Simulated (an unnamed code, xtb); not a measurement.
# Relative energy of two structures of CH6BSn

Structure a: a doublet given by its coordinates. Structure b: `C[BH][SnH2]`, a doublet. Both are isolated molecules in the gas phase, relaxed with PBE0-D3(BJ)/def2-SVP; the shapes shown needn't be the lowest conformers.

a (Å):

```yaml
atoms:
  - { symbol: C, position_ang: [-0.3561, -0.0126, 0.9353] }
  - { symbol: B, position_ang: [-0.2922, 0.4227, -0.5760] }
  - { symbol: Sn, position_ang: [0.4877, -1.1941, -2.1293] }
  - { symbol: H, position_ang: [-1.1151, 1.1260, -1.1150] }
  - { symbol: H, position_ang: [0.3842, -0.7716, 1.2293] }
  - { symbol: H, position_ang: [-1.3600, -0.3653, 1.2188] }
  - { symbol: H, position_ang: [1.7064, -1.9969, -1.1085] }
  - { symbol: H, position_ang: [0.8884, 0.5783, -1.0662] }
  - { symbol: H, position_ang: [-0.1604, 0.8862, 1.5523] }
```

Close contacts (Å): C1–B2 1.57, B2–Sn3 2.37, C1–H5 1.10, C1–H6 1.10, C1–H9 1.11, B2–H4 1.21, B2–H8 1.29, Sn3–H7 1.78, Sn3–H8 2.11.

b (Å):

```xyz
9

C     0.1645   -0.8275    2.5074
B     1.1100   -1.4973    1.4579
Sn    0.8717   -3.5446    0.7531
H     0.7691   -0.4768    3.3641
H    -0.6571   -1.4467    2.8933
H    -0.2670    0.0910    2.0687
H     2.0421   -0.8948    0.9752
H    -0.3531   -4.6356    1.2580
H     1.8717   -4.3351   -0.3914
```

Energies in hartree; the thermal terms are from PBE0-D3(BJ)/def2-SVP harmonic frequencies (ideal gas, rigid rotor, one conformer each, 298.15 K, 1 atm) and include the zero-point energy:

```
                              a           b
E, CCSD(T)/def2-SVP  −279.690000  −279.682450
    E, MP2/def2-SVP  −279.625748  −279.621157
  E, MP2/def2-TZVPP  −279.973625  −279.967282
  zero-point energy     0.062382     0.060329
       H(298 K) − E     0.069054     0.067643
       G(298 K) − E     0.032161     0.029400
```

Problem. Correct the CCSD(T) difference for the basis set by the MP2 change, then work out ΔE, ΔE₀, ΔH and ΔG for a → b in kJ/mol (1 Eh = 2625.50 kJ/mol) and the equilibrium ratio [b]/[a].

Solution. 1. Differences b − a: CCSD(T) +0.007550, MP2 in the small set +0.004591, MP2 in the large set +0.006343 Eh.
2. ΔE = +0.007550 + (+0.006343 − (+0.004591)) = +0.009302 Eh = +24.42 kJ/mol.
3. ΔE₀ = ΔE + ΔZPE = +0.009302 + (−0.002053) Eh = +19.03 kJ/mol.
4. ΔH = ΔE + (−0.001411) Eh = +20.72 kJ/mol.
5. ΔG = ΔE + (−0.002761) Eh = +17.17 kJ/mol, so ΔS = (ΔH − ΔG)/T = +11.9 J/(mol K).
6. kT = 0.9442 mEh, so K = [b]/[a] = exp(−ΔG/kT) = exp(−6.93) ≈ 0.00098.

Structure a is favoured at this temperature. An error of 4 kJ/mol in ΔG would change K by a factor of 5. Mirror images and further conformers aren't counted.

Other levels gave ΔE = +27.2 (PBE0-D3(BJ)/def2-SVP); +6.5 (HF/def2-SVP); +12.1 (MP2/def2-SVP); +19.8 (CCSD(T)/def2-SVP) kJ/mol. Open shells are spin-unrestricted. The correlated steps freeze 6 core orbitals; the filled d shell of Sn is correlated, in a basis made for valence electrons. Atoms past krypton carry core potentials in the def2 sets, without spin–orbit terms. Programs: unnamed code.

The unnamed code was a development build.
